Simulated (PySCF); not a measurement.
Ranking problems on computed properties.

Species are written as SMILES; each is one conformer at its optimised geometry, gas phase, non-relativistic unless stated. Electronic properties by PySCF.

The conformers computed, where there is a choice (atom-mapped SMILES and torsion angles):
- `[CH3:1][CH2:2][C@H:3]([SH:4])[CH:5]([CH3:6])[CH3:7]`: C1–C2–C3–S4 -169°, C2–C3–C5–C6 65°, H–S4–C3–C2 -53°
- `[CH2:1]=[CH:2][SiH2:3][S:4][SiH2:5][CH3:6]`: C1–C2–Si3–S4 -166°, C2–Si3–S4–Si5 -179°, Si3–S4–Si5–C6 180°
- `[CH2:1]=[CH:2][CH2:3][CH:4]=[C:5]=[S:6]`: C1–C2–C3–C4 -114°, C2–C3–C4–C5 -109°
- `[CH3:1][O:2][Si:3]1([NH2:4])[CH2:5][CH2:6][CH2:7]1`: C1–O2–Si3–N4 41°, H–N4–Si3–O2 42°, H–N4–Si3–O2 179°
- `[CH3:1][CH2:2]/[CH:3]=[N:4]\[CH2:5][CH2:6][CH3:7]`: C1–C2–C3–N4 -179°, C3–N4–C5–C6 110°, N4–C5–C6–C7 60°
- `[SiH3:1][S:2][C@H:3]1[CH2:4][CH2:5][SiH2:6]1`: Si1–S2–C3–C4 -70°
- `[H]/[N:7]=[CH:6]/[CH2:5][CH2:4][O:3][SiH2:2][CH3:1]`: C1–Si2–O3–C4 -178°, Si2–O3–C4–C5 -176°, O3–C4–C5–C6 67°, C4–C5–C6–N7 129°

The conformers of `CO[C@@H]1CCN[SiH2]1` aren't listed.

Question: Rank by static isotropic polarisability, highest first (PBE0/def2-SVPD at GFN2-xTB geometries).
A. `C=CCC=C=S`
B. `CO[Si]1(N)CCC1`
C. `C([C@@H](C(C)C)S)C`
D. `CO[C@@H]1CCN[SiH2]1`
E. `C[SiH2]S[SiH2]C=C`

Answer: E (114.1 au), C (94.2 au), A (87.8 au), D (84.5 au), B (82.2 au).

Give the two extremes of that set as polarisability volumes in Å³.

`CO[Si]1(N)CCC1`: 12.18 Å³; `C=C[SiH2]S[SiH2]C`: 16.91 Å³.

Question: Rank by lowest triplet excitation (Tamm–Dancoff), lowest first (TDA PBE0/def2-SVPD at GFN2-xTB geometries).
A. `C=CCC=C=S`
B. `C=C[SiH2]S[SiH2]C`
C. `CO[Si]1(N)CCC1`
D. `CC[C@H](S)C(C)C`
E. `CC/C=N\CCC`
F. `CO[C@@H]1CCN[SiH2]1`

Answer: A (2.05 eV), E (3.98 eV), B (4.22 eV), D (5.24 eV), F (5.37 eV), C (5.99 eV).

By how much do the two ends of that ranking differ?

By 3.94 eV, between `CO[Si]1(N)CCC1` and `C=CCC=C=S`.

Question: Rank by lowest singlet excitation, highest first (TDDFT PBE0/def2-SVPD at GFN2-xTB geometries).
A. `CO[Si]1(N)CCC1`
B. `CC/C=N\CCC`
C. `[SiH2](S[SiH2]C)C=C`
D. `C=CCC=C=S`
E. `CC[C@H](S)C(C)C`

Answer: A (6.21 eV), E (5.70 eV), C (5.44 eV), B (4.74 eV), D (2.42 eV).

Give the two extremes of that set as wavelengths.

`C=CCC=C=S`: 512 nm; `CO[Si]1(N)CCC1`: 200 nm.

Question: Rank by smallest rotational constant, lowest first (GFN2-xTB).
A. `CC/C=N\CCC`
B. `CO[Si]1(N)CCC1`
C. `Cc1cccs1`
D. `CC#C[Si@](C)(F)Cl`
E. `CC[C@H](S)C(C)C`
F. `C([SiH2]S[SiH2]C)=C`
G. `[H]/N=C/CCO[SiH2]C`
H. `[SiH3]S[C@H]1CC[SiH2]1`

Answer: F (0.646 GHz), G (0.795 GHz), D (0.856 GHz), A (1.036 GHz), H (1.089 GHz), E (1.239 GHz), B (1.384 GHz), C (2.004 GHz).

By how much do the two ends of that ranking differ?

By 1.358 GHz, between `Cc1cccs1` and `C=C[SiH2]S[SiH2]C`.

Question: Rank by electronic spatial extent ⟨r²⟩ about the centre of nuclear charge, highest first (PBE0/def2-SVPD at GFN2-xTB geometries).
A. `CC[C@H](S)C(C)C`
B. `C=C[SiH2]S[SiH2]C`
C. `CO[Si]1(N)CCC1`
D. `CC/C=N\CCC`

Answer: B (1770 bohr²), D (1233 bohr²), A (1130 bohr²), C (1013 bohr²).

Question: Rank by HOMO energy, lowest first (PBE0/def2-SVPD at GFN2-xTB geometries).
A. `C=CCC=C=S`
B. `C1CN[SiH2][C@@H]1OC`
C. `CO[Si]1(N)CCC1`
D. `CC[C@H](S)C(C)C`
E. `C=C[SiH2]S[SiH2]C`

Answer: E (-7.10 eV), C (-6.98 eV), D (-6.71 eV), B (-6.60 eV), A (-6.39 eV).

Give the two extremes of that set in hartree.

`C=C[SiH2]S[SiH2]C`: -0.261 Eh; `C=CCC=C=S`: -0.235 Eh.

Cost: 10 timed runs behind this (inputs of 12 to 21 atoms) took 16 s to 1.8 min of wall time each (median 50 s), on one thread of various Arm Neoverse and Intel Xeon processors (where recorded). Some hosts were shared with other jobs, which can slow a run.
